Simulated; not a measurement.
Two structures of CH₁₀N₂Si, closed shell, reached by relaxing down either side of one saddle point (PBE0-D4/def2-TZVP). Energies are electronic, without zero-point energy. Program: an electronic-structure code. Basis: def2-TZVPP and def2-QZVPP. Cores are frozen in the correlated methods. Extrapolation: Hartree–Fock as exp(−7.88 √X), correlation as X^−2.97. First:

```tsv
atom	x (Å)	y (Å)	z (Å)
Si1	-0.3533	-0.2588	1.4019
N2	0.4932	-1.3944	0.4420
H3	-1.6686	-0.9220	1.6411
H4	-0.6173	1.0772	0.7923
N5	0.5976	0.1111	2.7753
H6	-0.0296	0.1904	-1.8991
C7	-0.2592	0.8517	-2.7344
H8	1.4200	-1.2155	0.0931
H9	0.0013	-2.0762	-0.1098
H10	0.5340	1.0151	3.2120
H11	0.8925	-0.6022	3.4215
H12	0.0036	0.3654	-3.6740
H13	-1.3243	1.0825	-2.7303
H14	0.3100	1.7754	-2.6316
```

Second:

Si1  (-1.047, 1.150, 0.491)
N2  (1.333, -2.196, 0.041)
H3  (-2.342, 0.403, 0.618)
H4  (-1.292, 2.508, 1.055)
N5  (0.282, 0.470, 1.334)
H6  (1.798, -1.905, -0.810)
C7  (-0.639, 1.240, -1.330)
H8  (2.007, -2.722, 0.585)
H9  (0.596, -2.839, -0.223)
H10  (0.327, 0.561, 2.336)
H11  (0.644, -0.430, 1.026)
H12  (-0.450, 0.240, -1.729)
H13  (-1.470, 1.671, -1.895)
H14  (0.251, 1.849, -1.500)
(Å)

(1) Which bonds change from the first to the second?

(2) Give the saddle point's structure and its height above each. (An estimate is asked for; the value comes from the calculation.)

T1 diagnostic: at most 0.011.

## Answers

(1) SiN₂H₆ ([NH2][SiH2][NH2]) + CH₄ → CH₇NSi ([CH3][SiH2][NH2]) + NH₃; bonds formed: Si1–C7, N2–H6; bonds broken: Si1–N2, H6–C7.

(2) Computed: 66.29 kcal/mol above the first and 53.89 kcal/mol above the second (CCSD(T) at an estimated basis limit (MP2 extrapolated from triple and quadruple zeta, plus CCSD(T) − MP2 in triple zeta)).
Si1  (-0.465, 0.154, 0.552)
N2  (0.522, -1.345, -0.098)
H3  (-1.747, -0.614, 0.563)
H4  (-0.932, 1.583, 0.560)
N5  (0.519, 0.335, 1.952)
H6  (0.213, -0.519, -1.050)
C7  (-0.245, 0.660, -1.636)
H8  (1.511, -1.414, 0.108)
H9  (0.076, -2.250, -0.028)
H10  (0.430, 1.153, 2.530)
H11  (1.024, -0.410, 2.403)
H12  (0.023, 0.163, -2.581)
H13  (-1.296, 0.945, -1.718)
H14  (0.368, 1.560, -1.558)
(Å)

Labels in which every atom is bracketed show which atoms are joined, not bond orders.

For scale, one of the runs: CCSD(T)/def2-TZVPP, 275 basis functions, launched by `dft run in.yaml --threads 8 --pin off --events-out ev --progress --plain --max-ram 19148MiB`. The run took 110 s on 8 CPU threads of an Arm Neoverse V1 (shared host), with 7.5 GiB of host memory at its peak.
